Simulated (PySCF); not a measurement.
The vertical singlet excitations below were computed for one of the candidates. Theory: PySCF 2.14.0, density-fitted response routines, TDDFT CAM-B3LYP/def2-SVPD, vertical, gas phase, core orbitals frozen in the response. Geometries: PBE0-D3(BJ)/def2-SVP, one conformer each.

```json
{"state": "S1", "ν̃ (cm⁻¹)": "58640", "f": "0.032", "main configurations (H = HOMO, L = LUMO)": "H→L+3 (39%), H→L+1 (24%), H→L (21%)"}
{"state": "S2", "ν̃ (cm⁻¹)": "58990", "f": "0.452", "main configurations (H = HOMO, L = LUMO)": "H→L+1 (62%), H→L (31%)"}
{"state": "S3", "ν̃ (cm⁻¹)": "61500", "f": "0.0035", "main configurations (H = HOMO, L = LUMO)": "H→L+2 (74%), H→L+5 (16%)"}
{"state": "S4", "ν̃ (cm⁻¹)": "64940", "f": "0.013", "main configurations (H = HOMO, L = LUMO)": "H→L+3 (30%), H→L (26%), H→L+6 (13%)"}
{"state": "S5", "ν̃ (cm⁻¹)": "65090", "f": "0.0020", "main configurations (H = HOMO, L = LUMO)": "H-4→L+1 (31%), H-1→L+1 (21%), H-5→L+1 (8%)"}
{"state": "S6", "ν̃ (cm⁻¹)": "66810", "f": "0.0013", "main configurations (H = HOMO, L = LUMO)": "H→L+4 (70%), H→L+7 (9%)"}
{"state": "S7", "ν̃ (cm⁻¹)": "69320", "f": "0.0036", "main configurations (H = HOMO, L = LUMO)": "H-2→L+1 (27%), H-2→L (14%), H-4→L+1 (12%)"}
{"state": "S8", "ν̃ (cm⁻¹)": "69920", "f": "0.0076", "main configurations (H = HOMO, L = LUMO)": "H-1→L (46%), H→L+5 (17%), H-1→L+1 (10%)"}
{"state": "S9", "ν̃ (cm⁻¹)": "70740", "f": "0.0081", "main configurations (H = HOMO, L = LUMO)": "H→L+5 (31%), H-1→L (22%), H-3→L (10%)"}
{"state": "S10", "ν̃ (cm⁻¹)": "71650", "f": "0.017", "main configurations (H = HOMO, L = LUMO)": "H-2→L (64%), H-2→L+1 (10%)"}
```

Orbital energies (eV): HOMO-3 -10.47, HOMO-2 -10.30, HOMO-1 -10.11, HOMO -8.63, LUMO 1.37, LUMO+1 1.48, LUMO+2 1.80.

Question: Which structure fits? All have the formula C8H16.
A. `C=CC[C@@H](C)C(C)C`
B. `C1[C@H](C)CC[C@@H](C)C1`
C. `C1[C@H](C)C[C@@H](CC1)C`
D. `C[C@@H]1CCC[C@@H](C)C1`

Answer: A. Its S1, at 7.27 eV, is the lowest among the candidates; the nearest of the others has S1 at 8.18 eV. S1 is HOMO→LUMO+3 (39%), HOMO→LUMO+1 (24%), HOMO→LUMO (21%). Löwdin shares by element: HOMO carbon 81% or more (atoms not listed hold the other 19%); LUMO carbon 38% or more (atoms not listed hold the other 62%). At the same level the other candidates give, for their lowest levels:
- `C[C@H]1CC[C@H](C)CC1`: 8.32 eV (f 0.000); 8.53 eV (f 0.008); 8.55 eV (f 0.000); 8.74 eV (f 0.072); 8.76 eV (f 0.017); T1 8.12 eV; HOMO -9.57, LUMO 1.50 eV
- `C[C@@H]1CCC[C@@H](C)C1`: 8.18 eV (f 0.001); 8.30 eV (f 0.017); 8.49 eV (f 0.021); 8.59 eV (f 0.003); 8.64 eV (f 0.034); T1 7.97 eV; HOMO -9.55, LUMO 1.36 eV
- `C[C@@H]1CCC[C@H](C)C1`: 8.35 eV (f 0.011); 8.47 eV (f 0.047); 8.62 eV (f 0.001); 8.74 eV (f 0.003); 8.79 eV (f 0.001); T1 8.16 eV; HOMO -9.63, LUMO 1.47 eV

Conformer computed: `[CH2:1]=[CH:2][CH2:3][C@@H:4]([CH3:5])[CH:6]([CH3:7])[CH3:8]`: C1–C2–C3–C4 -121°, C2–C3–C4–C5 67°, C3–C4–C6–C7 -56°.
Triplets come from the Tamm–Dancoff approximation.

Time and hardware: 4 timed runs behind this (TDDFT CAM-B3LYP/def2-SVPD; inputs of 24 atoms) needed 3.7 to 11 min of wall time each, on one thread (processor not recorded).
